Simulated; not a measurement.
Reaction: SrCl2 (SMILES [Cl][Sr][Cl]) → SrCl2+ (parent SMILES [Sr]([Cl])[Cl], doublet) + e-
Each species at its own B3LYP-D3(BJ)/def2-TZVP minimum. In the cation's minimum the two Cl atoms have drawn together into a Cl2- unit bound side-on to Sr2+, so the adiabatic value includes this rearrangement.

Total energies in hartree. UHF or UKS for unpaired electrons; spin-orbit terms are left out. Correlated methods leave the cores frozen (noble-gas shells, and filled d and f shells in the p block). Past Kr the def2 sets carry scalar-relativistic core potentials. The UHF reference of Cl2Sr+ (parent SMILES [Cl][Sr][Cl], doublet) is spin-contaminated (<S^2> up to 0.03 over the pure value in the sets run). The spin of Cl2Sr+ (parent SMILES [Cl][Sr][Cl], doublet) was assumed, and the state is the lowest solution found for it.

```csv
species,HF/def2-TZVPP,CCSD(T)/def2-TZVPP,HF/def2-QZVPP,CCSD(T)/def2-QZVPP,CCSDT(Q)/def2-TZVPP
1: SrCl2 (SMILES [Cl][Sr][Cl]),-949.57224,-950.02384,-949.60287,-950.10236,-950.02533
"2: SrCl2+ (parent SMILES [Cl][Sr][Cl], doublet)",-949.24871,-949.68603,-949.28001,-949.76053,-949.68821
```

Question: Work out the adiabatic ionisation energy (electronic) in eV: take Hartree-Fock from def2-QZVPP, extrapolate the CCSD(T) correlation energy as X^-3 (X = 3, 4), and add CCSDT(Q) - CCSD(T) in def2-TZVPP. 1 hartree = 27.211 eV.

Answer: 
Species 1: correlation (64·(-0.49949) - 27·(-0.45160))/37 = -0.53444; step -0.00149; E1 = -949.60287 + (-0.53444) + (-0.00149) = -950.13880
Species 2: correlation (64·(-0.48052) - 27·(-0.43732))/37 = -0.51204; step -0.00218; E2 = -949.28001 + (-0.51204) + (-0.00218) = -949.79423
-1·E1 +1·E2 = 0.34457 hartree = 9.38 eV.
